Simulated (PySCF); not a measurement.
The aim was a calculation of OPb (SMILES [O]=[Pb]), singlet, at a GFN2-xTB geometry (such geometries of metal compounds can be far from the true shape) (core potentials on Pb) with BLYP/def2-SVPD, TDA run with PySCF.

PySCF was given this input:
```python
from pyscf import gto, scf, dft, tdscf

mol = gto.M(
    atom='''
Pb   -0.000000   -0.000000   -0.170634
O     0.000000    0.000000    1.748994
''',
    basis='def2-svpd',
    ecp={'Pb': 'def2-svpd'},
    charge=0,
    spin=0,
    verbose=4,
)

mf = dft.RKS(mol)
mf.xc = 'blyp'
mf.kernel()
td = mf.TDDFT_TDA()
td.nstates = 5
td.kernel()
td.analyze(verbose=3)
```

It wrote (shortened):

```
    A. D. Becke,  Phys. Rev. A 38, 3098 (1988)
    C. Lee, W. Yang, and R. G. Parr,  Phys. Rev. B 37, 785 (1988)
    B. Miehlich, A. Savin, H. Stoll, and H. Preuss,  Chem. Phys. Lett. 157, 200 (1989)
radial grids:
    Treutler-Ahlrichs [JCP 102, 346 (1995); DOI:10.1063/1.469408] (M4) radial grids

becke partition: Becke, JCP 88, 2547 (1988); DOI:10.1063/1.454033
pruning grids: <function nwchem_prune>
grids dens level: 3
symmetrized grids: False
atomic radii adjust function: <function treutler_atomic_radii_adjust>
small_rho_cutoff = 0
Set gradient conv threshold to 3.16228e-05
Initial guess from minao.
tot grids = 37312
init E= -244.157720098573
  HOMO = -0.788585365033783  LUMO = -0.66659740224366  gap/eV = 3.31946
cycle= 1 E= -267.410886811177  delta_E= -23.3  |g|= 1.67  |ddm|= 13.9
  HOMO = -0.123092724827888  LUMO = -0.00461808028719483  gap/eV = 3.22386
cycle= 2 E= -267.395096764316  delta_E= 0.0158  |g|= 1.72  |ddm|= 7.37
  HOMO = -0.189401247290997  LUMO = -0.0951097951430599  gap/eV = 2.56580
cycle= 3 E= -267.421758023301  delta_E= -0.0267  |g|=  1.6  |ddm|=  2.9
  HOMO = -0.250464047106417  LUMO = -0.114050699891994  gap/eV = 3.71200
cycle= 4 E= -267.964897167843  delta_E= -0.543  |g|= 0.384  |ddm|= 1.28
  HOMO = -0.220041798728492  LUMO = -0.105848170980848  gap/eV = 3.10737
cycle= 5 E= -267.993925306304  delta_E= -0.029  |g|= 0.206  |ddm|= 0.462
  HOMO = -0.225527163483805  LUMO = -0.108185232483797  gap/eV = 3.19304
cycle= 6 E= -268.002444354618  delta_E= -0.00852  |g|= 0.0658  |ddm|= 0.0868
  HOMO = -0.227221963034665  LUMO = -0.108201155760996  gap/eV = 3.23872
cycle= 7 E= -268.00344507098  delta_E= -0.001  |g|= 0.0159  |ddm|= 0.0372
  HOMO = -0.227837732695177  LUMO = -0.10833369765413  gap/eV = 3.25187
cycle= 8 E= -268.003506081139  delta_E= -6.1e-05  |g|= 0.000195  |ddm|= 0.0117
  HOMO = -0.22786196175264  LUMO = -0.108355289895737  gap/eV = 3.25194
cycle= 9 E= -268.00350609182  delta_E= -1.07e-08  |g|= 2.38e-05  |ddm|= 0.00041
  HOMO = -0.227859596864864  LUMO = -0.1083536369645  gap/eV = 3.25192
cycle= 10 E= -268.003506092015  delta_E= -1.95e-10  |g|= 7.34e-06  |ddm|= 4.01e-05
  HOMO = -0.227861904118128  LUMO = -0.10835458454116  gap/eV = 3.25196
Extra cycle  E= -268.003506091673  delta_E= 3.42e-10  |g|= 3.98e-05  |ddm|= 3.07e-05
converged SCF energy = -268.003506091673
Traceback (most recent call last):
  File "input.py", line 18, in <module>
  File "site-packages/pyscf/scf/hf.py", line 1813, in __getattr__
AttributeError: 'RKS' object has no attribute 'TDDFT_TDA'
```

Q: Why isn't this the intended calculation, and what should change?

A: The class name is misspelt. The run stops with an error: `AttributeError: 'RKS' object has no attribute 'TDDFT_TDA'`. Mend: TDA.
```diff
 mf.kernel()
-td = mf.TDDFT_TDA()
+td = mf.TDA()
 td.nstates = 5
```
The mended run converges to -268.00351 Eh.
